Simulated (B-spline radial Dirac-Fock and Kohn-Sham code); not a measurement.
## Ionisation of each subshell: Ra⁺

System: Ra⁺, configuration 1s2 2s2 2p6 3s2 3p6 3d10 4s2 4p6 4d10 4f14 5s2 5p6 5d10 6s2 6p6 6d1 (not the ground configuration); nuclear rms radius 5.7211 fm (A = 226).

Input of the calculation (task.json; shells as n, l, electrons):

```json
{"items": [{
  "Z": 88,
  "q": 1,
  "cfg": [[1, 0, 2], [2, 0, 2], [2, 1, 6], [3, 0, 2], [3, 1, 6], [3, 2, 10], [4, 0, 2], [4, 1, 6], [4, 2, 10], [4, 3, 14], [5, 0, 2], [5, 1, 6], [5, 2, 10], [6, 0, 2], [6, 1, 6], [6, 2, 1]],
  "A": 226,
  "rrms": 5.7211,
  "do": ["binding"]
}]}
```

Launch: `python xray_run.py task.json out`

These are calculated numbers from a B-spline atomic structure program; the model is Dirac-Fock ΔSCF + Breit + QED. Electron correlation is not included. Energies are counted from the vacuum level.

All terms are in eV, carry their sign (relaxation lowers the binding energy) and add up to the binding energy; ⟨r⟩ is the mean radius of the orbital in the initial state.

```
subshell  −ε (Koopmans)  relaxation    Breit      QED  binding energy  ⟨r⟩ (bohr)
      1s       104652.4     -101.00  -411.19  -218.72        103921.5       0.015
      2s        19396.5      -60.56   -49.73   -35.15         19251.1       0.060
   2p1/2        18646.8      -66.09   -82.31    -2.01         18496.4       0.049
   2p3/2        15567.5      -60.80   -45.43    -4.34         15457.0       0.059
      3s         4893.8      -34.09    -9.54    -8.25          4841.9       0.157
   3p1/2         4555.1      -35.57   -16.26    -0.70          4502.5       0.148
   3p3/2         3846.2      -32.66    -8.29    -1.13          3804.2       0.165
   3d3/2         3305.6      -36.21    -7.08     0.61          3262.9       0.143
   3d5/2         3159.8      -35.23    -4.59     0.24          3120.2       0.148
      4s         1247.4      -15.41    -2.04    -2.13          1227.8       0.343
   4p1/2         1096.0      -15.50    -3.62    -0.12          1076.8       0.343
   4p3/2          913.2      -13.95    -1.53    -0.24           897.5       0.377
   4d3/2          668.9      -14.11    -1.03     0.18           653.9       0.377
   4d5/2          634.6      -13.64    -0.45     0.10           620.6       0.387
   4f5/2          313.4      -14.18     0.15     0.16           299.5       0.384
   4f7/2          305.0      -13.93     0.40     0.13           291.6       0.390
      5s          276.5       -5.85    -0.35    -0.48           269.8       0.737
   5p1/2          217.8       -5.59    -0.65     0.00           211.6       0.773
   5p3/2          177.8       -4.95    -0.19    -0.03           172.6       0.850
   5d3/2          89.21       -4.29    -0.04     0.05           84.94       0.978
   5d5/2          83.36       -4.10     0.05     0.04           79.35       1.009
      6s          48.40       -1.47    -0.04    -0.08           46.79       1.713
   6p1/2          30.92       -1.28    -0.08     0.00           29.56       1.927
   6p3/2          24.60       -0.99    -0.01     0.00           23.59       2.166
      6d           7.86       -0.10     0.01     0.00            7.78       3.872
```

For the deepest level, K (1s), the Breit terms make up -0.396 % of the binding energy, QED -0.210 % and orbital relaxation -0.097 %.

Spin-orbit splittings: 2p 3039.4 eV, 3p 698.4 eV, 3d 142.7 eV, 4p 179.3 eV, 4d 33.28 eV, 4f 7.95 eV, 5p 38.95 eV, 5d 5.59 eV.
